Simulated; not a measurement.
Input (r2SCAN/def2-TZVP):

Input:
```yaml
crystal:
  periodic: [false, false, false]
  atoms:
    - {symbol: Zr, position_ang: [-0.00000000, -0.00000000, -0.04472145]}
    - {symbol: H, position_ang: [0.00000000, 0.00000000, 1.78885793]}
basis:
  gaussian:
    orbitals: def2-TZVP
hamiltonian:
  xc: {name: r2SCAN}
magnetization: {spin_polarized: true, initial_magnetization: 1}
relax: {f_tol: 0.003, max_steps: 100}
```

Output:

```
Functional definition: r2SCAN
integrals: 0.01 GiB planned
365 factors; their error is unknown
mean field: 0.16 GiB planned
mean field evaluation 1: about -1288.6390 eV, gradient 1.7e1 eV
mean field evaluation 2: about -1287.9850 eV, gradient 2.5e1 eV
mean field evaluation 4: about -1292.4760 eV, gradient 3.5e0 eV
mean field evaluation 8: about -1292.5705 eV, gradient 2.8e-1 eV
mean field evaluation 16: about -1292.9678 eV, gradient 9.5e-1 eV
mean field evaluation 32: about -1291.0662 eV, gradient 2.6e0 eV
mean field evaluation 64: about -1292.5482 eV, gradient 1.1e-3 eV
mean field evaluation 96: about -1292.3682 eV, gradient 4.9e0 eV
mean field evaluation 128: about -1292.6558 eV, gradient 5.7e-4 eV
mean field evaluation 160: about -1292.8573 eV, gradient 9.6e-4 eV
mean field evaluation 192: about -1292.7345 eV, gradient 1.2e0 eV
mean field -1292.98784823 eV, -47.5164270037 hartree, gradient 7.2e-6 eV, S^2 1.599356; 9 other end points of the search recorded, 0 dependent functions left out
the calculation of the forces begins
reference -1292.98787393 eV, -47.5164279482 hartree; 7, 6 occupied and 39, 40 virtual orbitals, 365 factors
relax step   1: F+E_penalty+E_count = -1292.98784823 eV  Δ(F+E_penalty+E_count) = +0.000e0 eV  max|allowed force component| = 1.449e-2 eV/Å  Δτ_max = 0.0000 Å  (655 SCF iters, accepted)
these checks for a lower state are left out or cut short: starts, cluster_reference, orbital_swaps, neighbouring_geometries, increment
integrals: 0.01 GiB planned
365 factors; their error is unknown
mean field: 0.16 GiB planned
mean field -1292.98784649 eV, -47.5164269397 hartree, gradient 9.1e-6 eV, S^2 1.599734; 0 other end points of the search recorded, 0 dependent functions left out
the calculation of the forces begins
reference -1292.98787218 eV, -47.5164278840 hartree; 7, 6 occupied and 39, 40 virtual orbitals, 365 factors
relax step   2: F+E_penalty+E_count = -1292.98784649 eV  Δ(F+E_penalty+E_count) = +1.741e-6 eV  max|allowed force component| = 1.560e-2 eV/Å  Δτ_max = 0.0015 Å  (66 SCF iters, rejected (line search))
these checks for a lower state are left out or cut short: starts, cluster_reference, orbital_swaps, neighbouring_geometries, increment
integrals: 0.01 GiB planned
365 factors; their error is unknown
mean field: 0.16 GiB planned
mean field -1292.98785868 eV, -47.5164273878 hartree, gradient 1.6e-5 eV, S^2 1.599537; 0 other end points of the search recorded, 0 dependent functions left out
the calculation of the forces begins
reference -1292.98788438 eV, -47.5164283322 hartree; 7, 6 occupied and 39, 40 virtual orbitals, 365 factors
relax step   3: F+E_penalty+E_count = -1292.98785868 eV  Δ(F+E_penalty+E_count) = -1.045e-5 eV  max|allowed force component| = 6.730e-5 eV/Å  Δτ_max = 0.0007 Å  (53 SCF iters, accepted)
integrals: 0.01 GiB planned
365 factors; their error is unknown
mean field: 0.16 GiB planned
mean field evaluation 224: about -1292.4758 eV, gradient 3.5e0 eV
mean field evaluation 256: about -1292.5613 eV, gradient 1.1e-2 eV
mean field evaluation 288: about -1292.8451 eV, gradient 6.3e-1 eV
mean field evaluation 320: about -1292.4444 eV, gradient 4.7e0 eV
mean field evaluation 352: about -1292.5613 eV, gradient 3.3e-2 eV
mean field evaluation 384: about -1292.6679 eV, gradient 4.7e-1 eV
mean field -1292.98785868 eV, -47.5164273878 hartree, gradient 1.6e-5 eV, S^2 1.599537; 10 other end points of the search recorded, 0 dependent functions left out
the calculation of the forces begins
reference -1292.98788438 eV, -47.5164283322 hartree; 7, 6 occupied and 39, 40 virtual orbitals, 365 factors
Total energy: -1292.98788438 eV, -47.5164283322 hartree
Atom 0 at     0.000000     0.000000    -0.045440 Å, force    -0.000004     0.000000    -0.000067 eV/Å
Atom 1 at    -0.000000    -0.000000     1.789576 Å, force     0.000004    -0.000000     0.000067 eV/Å
Dipole moment:     0.036989    -0.000000    -0.478406 e Å
```

The spin state was set by rule; other spins were not relaxed.

The determinant is spin-contaminated: <S^2> is 1.60 against 0.75 for a pure state. It also breaks the molecule's axial symmetry: the dipole component across the bond (0.037 e Å along x) is an artefact of this, and would be zero in a symmetry-pure state.
